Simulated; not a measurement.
Ligand exchange: C4H8 + CH4GeO2 → C4H8O + CH4GeO

Species: C4H8 (1-butene) `C=CCC`, singlet; CH4GeO2 `C[O][Ge][OH]`, singlet; C4H8O (3-buten-1-ol) `C=CCCO`, singlet; CH4GeO `C[O][GeH]`, singlet. The partners trade H for OH: C–H and Ge–OH bonds give way to C–OH and Ge–H.

Shapes, held fixed at every level: PBE0-D4/def2-TZVP. Flexible molecules stand in one conformer, not always the lowest. Programs: an electronic-structure code. Electronic energies: no zero-point or thermal term.

Q: Estimate ΔE of this reaction.

A: The highest level, CCSD(T)/def2-TZVPP, gives ΔE = +186.5 kJ/mol; the levels span +182.6 to +198.9. The column of differences is taken from that level and isn't an error. No measured value is set beside it here. Relativity is left out for Ge. Outer-core shells of Ge are correlated, in sets that cover them unevenly.

```
               level                    kind  ΔE (kJ/mol)  less CCSD(T)/def2-TZVPP
       HF/def2-TZVPP            Hartree–Fock       +184.5                     -2.0
r2SCAN-D4/def2-TZVPP                meta-GGA       +191.6                     +5.1
 B3LYP-D4/def2-TZVPP           global hybrid       +188.5                     +2.0
  PBE0-D4/def2-TZVPP           global hybrid       +182.6                     -3.9
  wB97X-V/def2-TZVPP  range-separated hybrid       +185.1                     -1.4
      MP2/def2-TZVPP     perturbation theory       +198.9                    +12.4
     CCSD/def2-TZVPP   coupled cluster or CI       +185.6                     -0.9
  CCSD(T)/def2-TZVPP   coupled cluster or CI       +186.5                      0.0
```

Cost: 23 timed runs behind this (inputs of 7 to 13 atoms) took 1.9 s to 3.7 min of wall time each (median 5.5 s), on 2 to 4 threads of AMD EPYC 7R13 or Arm Neoverse V1 (where recorded), plus one NVIDIA H100 GPU for one of the runs. Some hosts and some GPUs were shared, and the program was a development build.
